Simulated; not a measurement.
Values are calculated unless marked as measured or tabulated.
All-electron atom: N+ in [He] 2s2 2p2.

Code: a radial shooting solver on a logarithmic mesh with Libxc functionals. Model: Dirac Kohn-Sham, PBE, spin-unpolarised, spherical densities, point nucleus; open shells are shared between the two j in proportion to 2j + 1.

Energy parts (hartree):
| part | energy |
|---|---|
| total | -53.95357 |
| kinetic | 53.87409 |
| electron-nucleus | -123.90300 |
| Hartree | 22.26168 |
| exchange-correlation | -6.18634 |

Orbitals (lengths in bohr, moments of r in powers of bohr):
orbital      occ.  eigenvalue (hartree)     <r>
1s1/2           2             -14.76112  0.2296
2s1/2           2              -1.19294   1.245
2p1/2    0.666667              -0.76085   1.275
2p3/2     1.33333              -0.75996   1.276

The highest occupied level is 2p3/2 at -20.680 eV. The density falls to 0.001 e/bohr^3 at r = 3.02 bohr.

Timing: the run behind this took 0.06 s of wall time on one thread (processor not recorded).
